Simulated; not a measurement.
Values are calculated unless marked as measured or tabulated.
Species: Mn14+. Configuration: [He] 2s2 2p(1/2: 2, 3/2: 3) 3s2 (not the ground configuration). Code: a radial shooting solver on a logarithmic mesh with Libxc functionals. Model: Dirac Kohn-Sham, relativistic LDA (MacDonald-Vosko exchange, VWN5 correlation), spin-unpolarised, spherical densities, finite nucleus; Fermi nuclear charge, rms radius 3.7057 fm.

Radial electron density D(r) = 4 pi r^2 rho(r):

| r (bohr) | D(r) (e/bohr) |
|---|---|
| 0.002254 | 0.6732 |
| 0.002521 | 0.8279 |
| 0.00282 | 1.017 |
| 0.003154 | 1.246 |
| 0.003528 | 1.524 |
| 0.003914 | 1.834 |
| 0.004378 | 2.234 |
| 0.004897 | 2.713 |
| 0.005477 | 3.285 |
| 0.006127 | 3.964 |
| 0.006853 | 4.764 |
| 0.007665 | 5.702 |
| 0.008573 | 6.792 |
| 0.009589 | 8.047 |
| 0.01073 | 9.477 |
| 0.0119 | 10.97 |
| 0.01331 | 12.74 |
| 0.01489 | 14.68 |
| 0.01665 | 16.76 |
| 0.01863 | 18.94 |
| 0.02083 | 21.15 |
| 0.0233 | 23.33 |
| 0.02607 | 25.37 |
| 0.02916 | 27.17 |
| 0.03261 | 28.60 |
| 0.03648 | 29.55 |
| 0.04047 | 29.92 |
| 0.04527 | 29.71 |
| 0.05063 | 28.89 |
| 0.05664 | 27.52 |
| 0.06335 | 25.78 |
| 0.07085 | 23.91 |
| 0.07925 | 22.21 |
| 0.08864 | 21.00 |
| 0.09915 | 20.55 |
| 0.1109 | 21.00 |
| 0.1231 | 22.20 |
| 0.1376 | 24.10 |
| 0.154 | 26.22 |
| 0.1722 | 27.99 |
| 0.1926 | 28.84 |
| 0.2154 | 28.31 |
| 0.241 | 26.24 |
| 0.2695 | 22.80 |
| 0.3015 | 18.50 |
| 0.3372 | 14.05 |
| 0.3771 | 10.14 |
| 0.4185 | 7.443 |
| 0.4681 | 5.659 |
| 0.5236 | 4.822 |
| 0.5856 | 4.483 |
| 0.655 | 4.182 |
| 0.7326 | 3.640 |
| 0.8195 | 2.835 |
| 0.9166 | 1.929 |
| 1.025 | 1.129 |
| 1.147 | 0.5606 |
| 1.272 | 0.2492 |
| 1.423 | 0.08617 |
| 1.592 | 0.02405 |
| 1.78 | 0.005302 |
| 1.991 | 0.0009006 |
| 2.228 | 0.0001146 |

D(r) has 2 maxima, at r = 0.0411, 0.196 bohr, and minima at 0.0992 bohr, inside which lie 2.18 electrons.

The calculation behind this needed 0.07 s of wall time on one thread (processor not recorded).
